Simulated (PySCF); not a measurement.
## RaF2(NH3): one run

RaF2(NH3) (singlet). PySCF 2.14.0, RKS TPSS, Ra CRENBL with ECP78, F def2-SVP, N def2-SVP, H def2-SVP; non-relativistic Hamiltonian with scalar-relativistic core potentials where named; density fitting; no spin-orbit coupling. Purpose: level TPSS.

```python
mol = gto.M(atom='''
Ra     0.13247     0.20436     0.24037
F      1.46915    -1.12037    -1.13025
F     -1.69838     0.59976    -1.18784
N     -1.31709    -2.13665    -0.51362
H     -1.92976    -2.94948    -0.38449
H     -1.82936    -1.42097    -1.06786
H     -0.51992    -2.42871    -1.10265''',
    basis={'Ra': 'CRENBL', 'F': 'def2-SVP', 'N': 'def2-SVP', 'H': 'def2-SVP'},
    ecp={'Ra': 'CRENBL'},
    charge=0, spin=0)
mf = dft.RKS(mol, xc='TPSS')
mf.grids.atom_grid = (75, 302)
mf = mf.density_fit()  # fitting sets: Ra AutoAux, F def2-universal-JKFIT, N def2-universal-JKFIT, H def2-universal-JKFIT
mf.conv_tol = 1e-08; mf.max_cycle = 55
mf.kernel(dm0)  # dm0: converged density of the relaxed state
mf.nuc_grad_method().kernel()
```

Run from Python with OMP_NUM_THREADS=2; the lines above give its settings. Where DIIS fails, smearing, a level shift and second-order steps follow.
It took 9.3 s on 2 threads of Arm Neoverse N1 (shared host), from an already converged density.

(1) Where do the frontier levels lie, over both spins?

(2) What are the Mulliken charges and spins?

(3) What forces act on the atoms (eV/Å)?

The geometry was relaxed with PBE (Ra CRENBL with ECP78, F def2-SVP, N def2-SVP, H def2-SVP).

Results:

(1) HOMO -5.70 eV, LUMO -1.59 eV. 

(2) 
| atom | charge (e) | spin (e) |
| --- | --- | --- |
| Ra1 | 0.992 | 0.000 |
| F2 | -0.535 | 0.000 |
| F3 | -0.533 | 0.000 |
| N4 | -0.324 | 0.000 |
| H5 | 0.118 | 0.000 |
| H6 | 0.139 | 0.000 |
| H7 | 0.143 | 0.000 |

(3) 
```
Ra  -0.06  0.01  0.06
F    0.05 -0.04 -0.05
F    0.00  0.01 -0.02
N    0.01  0.01 -0.07
H    0.04  0.07 -0.01
H    0.02 -0.08  0.04
H   -0.08  0.01  0.04
```
Forces carry noise of the integration grid, about 0.01 to 0.03 eV/Å.
